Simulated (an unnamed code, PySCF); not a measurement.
This unnamed-code input computes a CCSD(T)/cc-pVDZ energy:

Unnamed-code input:
```yaml
crystal:
  periodic: [false, false, false]
  atoms:
    - {symbol: C, position_ang: [1.56741911, 0.19226190, -0.24238186]}
    - {symbol: C, position_ang: [0.25541148, 0.08046390, 0.08999925]}
    - {symbol: C, position_ang: [-0.91196046, 0.43794183, 0.72246319]}
    - {symbol: C, position_ang: [-0.97167878, -0.65593163, -0.33290280]}
    - {symbol: H, position_ang: [2.04624097, -0.53299267, -0.89217095]}
    - {symbol: H, position_ang: [2.19702805, 0.97552997, 0.17314871]}
    - {symbol: H, position_ang: [-1.42213992, 1.39605464, 0.69285021]}
    - {symbol: H, position_ang: [-1.16542224, -1.69042698, -0.02450359]}
    - {symbol: H, position_ang: [-1.29085491, -0.47658087, -1.37239106]}
basis:
  gaussian:
    orbitals: cc-pVDZ
total_charge: -1
magnetization: {spin_polarized: false}
correlation: {method: ccsd_t, electrons: outside_noble_gas}
```

### Question
Write an input for the same energy in PySCF and say what it gives.

### Answer

```python
from pyscf import gto, scf, mp, cc as ccmod

mol = gto.M(
    atom='''
    C     1.56741911    0.19226190   -0.24238186
    C     0.25541148    0.08046390    0.08999925
    C    -0.91196046    0.43794183    0.72246319
    C    -0.97167878   -0.65593163   -0.33290280
    H     2.04624097   -0.53299267   -0.89217095
    H     2.19702805    0.97552997    0.17314871
    H    -1.42213992    1.39605464    0.69285021
    H    -1.16542224   -1.69042698   -0.02450359
    H    -1.29085491   -0.47658087   -1.37239106
    ''',
    basis='cc-pvdz',
    charge=-1,
    spin=0,
    verbose=4,
)

mf = scf.RHF(mol)
mf.conv_tol = 1e-10
mf.max_cycle = 100
mf.kernel()
mp2 = mp.MP2(mf, frozen=4).run()
cc = ccmod.CCSD(mf, frozen=4)
cc.max_cycle = 100
cc.kernel()
et = cc.ccsd_t()
print(f'E(CCSD(T)) = {cc.e_tot + et:.9f}')
```
It gives -154.84746 Eh, and the unnamed code -154.84746 Eh, a difference of 0.00 mEh.

It need not be the lowest isomer of its formula. Whether it binds its extra electron was not tested at this geometry.
